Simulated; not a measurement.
Computed with an electronic-structure code on PBE0-D4/def2-TZVP structures; ΔE is electronic, products minus reactants. CCSD(T)/CBS adds triple-zeta CCSD(T) − MP2 to the extrapolated MP2 energy (def2 sets, frozen cores). Functionals use def2-TZVPP. For Ga outer-core shells are correlated without core-valence functions, which leaves a few kJ/mol of doubt a bond. Scalar relativity is left out up to krypton. Each species was taken in one conformer, which may not be the lowest.

Reaction (isomerisation): `C[Si@H]1N[C@@H]1[GaH2]` → `[SiH3][CH2][Ga]1[CH2][NH]1`

CCSD(T)/CBS gives +10.0 kcal/mol.

(1) Another level gave +14.1 kcal/mol. Which?
A. MP2/def2-TZVPP
B. r2SCAN/def2-TZVPP
C. HF/def2-TZVPP
D. PBE/def2-TZVPP

Largest T1 diagnostic among the species: 0.015.

Answers

(1) C. HF/def2-TZVPP 14.1, PBE 11.5, r2SCAN 13.0, MP2/def2-TZVPP 10.5 kcal/mol.

In def2-TZVPP, CCSD(T) changes the Hartree–Fock value by −3.7 kcal/mol (the triples alone add −0.6 kcal/mol) and MP2 changes it by −3.6 kcal/mol. The D4 term adds +0.8 kcal/mol with B3LYP and +0.4 kcal/mol with PBE0; it sums over pairs of atoms, weighted by their polarisabilities, and B3LYP, whose exchange is more repulsive, gets the larger term. From PBE to PBE0 (25 % exact exchange), in def2-TZVPP and without D4, ΔE moves by +1.2 kcal/mol.

B3LYP here is the variant with VWN-RPA as its local correlation; programs differ in this.

CCSD(T)/CBS has its own doubt, a few kJ/mol and more with outer-core shells, so smaller differences from it don't rank the levels.

Wall times of runs on species here (13 atoms): PBE0-D4/def2-TZVPP single point (2 runs), 3.2 to 3.9 s each; CCSD(T)/def2-TZVPP single point (2 runs), 4.4 to 4.9 s each; PBE0-D4/def2-TZVP relaxation (2 runs), 30 to 70 s each. They ran on one NVIDIA H100 GPU, with 2 threads of AMD EPYC 7R13. The hosts and some GPUs were shared, so the times are rough. The program was a development build.
